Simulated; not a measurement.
The gradient vanishes at this geometry of [PH4]+.

```xyz
5

P      0.0000     0.0000     0.8582
H      1.0238     0.0000    -0.2146
H      0.0000     1.0238    -0.2146
H     -1.0238     0.0000    -0.2146
H      0.0000    -1.0238    -0.2146
```
Charge +1, spin multiplicity 1.

**Question.** Minimum or saddle, according to PBE0-D3(BJ)/def2-TZVP, restricted?

**Answer.** Saddle of order 2, 902i, 902i cm⁻¹. Harmonic wavenumbers (cm⁻¹): 902i, 902i, 651, 1151, 1178, 2155 (the lowest ones). The lowest imaginary mode moves mainly H2, H4, H3, H5. Stepping along it and relaxing lowers the energy by 304.1 kJ/mol: the bonds are kept, in a shape that is tetrahedral (that point against this one: H–P 1.40 against 1.48 Å; sorted bond angles differing by up to 51°), and the point group is then Td (minimum). The finite-difference Hessian keeps the D3 coordination weights fixed.
